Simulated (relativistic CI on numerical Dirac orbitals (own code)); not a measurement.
What each ingredient does to the levels of Fm XLI

Base calculation: Dirac-Coulomb-Breit CI, KLI orbitals optimised for each configuration, QED by a radiative potential, unscaled Slater integrals.

Configuration list (outside the closed core [Ar] 3d10 4s2): 4p6 4d10 4f14, 4p6 4d10 4f13 5s, 4p6 4d10 4f12 5s2, 4p6 4d10 4f13 5p, 4p6 4d10 4f12 5s 5p, 4p6 4d10 4f13 5d, 4p6 4d10 4f12 5p2, 4p6 4d10 4f12 5s 5d, 4p6 4d9 4f14 5s, 4p6 4d9 4f13 5s2, 4p6 4d10 4f12 5p 5d, 4p6 4d10 4f13 5f, 4p6 4d9 4f13 5s 5p, 4p6 4d9 4f14 5p, 4p6 4d10 4f13 6s, 4p6 4d10 4f12 5d2, 4p6 4d10 4f13 5g, 4p6 4d9 4f13 5p2, 4p6 4d9 4f13 5s 5d, 4p6 4d10 4f13 6p, 4p6 4d8 4f14 5s2, 4p6 4d9 4f14 5d, 4p5 4d10 4f13 5s2, 4p6 4d10 4f13 6d, 4p6 4d9 4f13 5p 5d, 4p5 4d10 4f14 5s, 4p6 4d8 4f14 5s 5p, 4p6 4d10 4f13 6f, 4p5 4d10 4f13 5s 5p, 4p6 4d10 4f13 7s, 4p6 4d9 4f14 5f, 4p6 4d9 4f13 5d2, 4p6 4d10 4f13 7p, 4p6 4d8 4f14 5p2, 4p6 4d8 4f14 5s 5d, 4p5 4d10 4f13 5p2. Levels of other configurations are missing.

Variants: (1) Breit term removed; (2) QED terms removed. Shifts of the energy above 4p6 4d10 4f14 1S_0, in eV, for the lowest level and the first level of each name with at least 55 % of one term (blank where a level changes its place among those of its configuration and J or its character, or is not in the variant):

```
                 Level     Base    Δ(1)    Δ(2)
    4p6 4d10 4f14 1S_0    0.000   0.000   0.000
4p6 4d10 4f13 5s 3F°_4  259.867  -1.288  -1.513
4p6 4d10 4f13 5s 3F°_2  279.204  -0.773  -1.581
 4p6 4d10 4f13 5p 3D_3  346.179  -2.345  -0.353
 4p6 4d10 4f13 5p 3G_3  365.656  -1.726  -0.419
 4p6 4d10 4f13 5p 3G_5  477.979  -0.952  -0.365
 4p6 4d10 4f13 5p 3F_4  481.765  -0.997  -0.365
 4p6 4d10 4f13 5p 3D_1  495.524  -0.497  -0.435
4p6 4d10 4f12 5s2 3H_6  530.034  -2.609  -3.106
4p6 4d10 4f12 5s2 3F_4  531.760  -2.848  -3.105
4p6 4d10 4f12 5s2 3H_5  548.648  -2.116  -3.171
4p6 4d10 4f12 5s2 3P_0  548.921  -3.246  -3.109
4p6 4d10 4f12 5s2 3F_3  551.384  -2.334  -3.171
4p6 4d10 4f12 5s2 3P_2  557.245  -2.374  -3.171
```

At this charge energies of transitions that change n are usually good to better than 1 %, and those within a shell (Δn = 0) to a few per cent.

Ionisation energy from the two ground configurations alone: base 1908.77 eV; Breit term removed 1909.23 eV. The NIST ASD value (theoretical) is 1770 eV. The gap of more than 2 % comes from missing correlation, or from a tabulated value that is itself an estimate.

LS names give the leading component of a level, which can be under half, so a name can repeat, a term be missing and a line seem to break the LS rules.

Time and hardware: 3 timed runs behind this took 4.8 to 7 s of wall time each, on one thread (processor not recorded).
